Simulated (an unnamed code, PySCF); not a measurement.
Gd(P5)(CH3)2 in two programs

Gd(P5)(CH3)2 (singlet in the valence; each metal's 4f electrons, 7 of them, lie in its core potential, out of spins and levels), relaxed with PySCF 2.14.0, RKS TPSS, Gd lcecp-1-SVP with ECP53, P def2-SVP, C def2-SVP, H def2-SVP; non-relativistic Hamiltonian with scalar-relativistic core potentials where named; density fitting; no spin-orbit coupling:

```xyz
14

Gd   -0.0143   -0.6877   -1.1368
P    -0.0205    1.7213    0.9257
P    -1.7637    0.5170    1.2001
P    -1.0932   -1.4716    1.6549
P     1.0477   -1.4740    1.6545
P     1.7216    0.5143    1.2031
C     1.9459   -0.0441   -2.3664
H     1.5800    0.2625   -3.3743
H     2.6259    0.7531   -2.0150
H     2.5729   -0.9556   -2.5070
C    -1.9186    0.1298   -2.3470
H    -1.7411   -0.2280   -3.3903
H    -2.9228   -0.2245   -2.0415
H    -1.9668    1.2368   -2.3987
```

There the HOMO–LUMO gap is 1.92 eV. The 4f levels lie in the core potential and are missing.

The same geometry by the unnamed code (PBE, PAW with the 4f shell of lanthanides and the 5f shell of actinides in the valence, a periodic box with 9 Å of vacuum; gaps over both spins; site moments in spheres, but by Gaussian weights under spin-orbit coupling, so that the two can't be compared; unpaired electrons at the start: 7, along z under spin-orbit coupling; the open shells may stand above their lowest state):

| spin-orbit coupling | U on f (eV) | gap (eV) | spin moment on Gd1 (μB) | orbital moment of its f shell (μB) | largest force component (eV/Å) |
| --- | --- | --- | --- | --- | --- |
| without | 0 | 1.37 | 6.81 | – | 0.29 |
| without | 5 | 1.73 | 6.91 | – | 0.28 |

What does the run with spin-orbit coupling and with U = 0 eV give?

gap (eV): 1.26, spin moment on Gd1 (μB): 6.59, orbital moment of its f shell (μB): 0.07, largest force component (eV/Å): 0.29. It took 2.6 min on 4 threads of Arm Neoverse V1, with other jobs on the host, peak memory 4.8 GiB.

Semilocal functionals tend to give orbital moments well under those of Hund's rules.

Without U the plane-wave gap ends on 4f levels, which the Gaussian run lacks; U moves filled and empty 4f levels apart, though the lowest empty ones can remain 4f.

The spin-orbit runs use fully relativistic datasets of their own, so changes of a few hundredths of an eV needn't come from the coupling.

No frequency check is given that shows the relaxed geometry to be a minimum. An lcecp potential fixes the number of 4f electrons, so in runs with it no electron can move into or out of that shell.
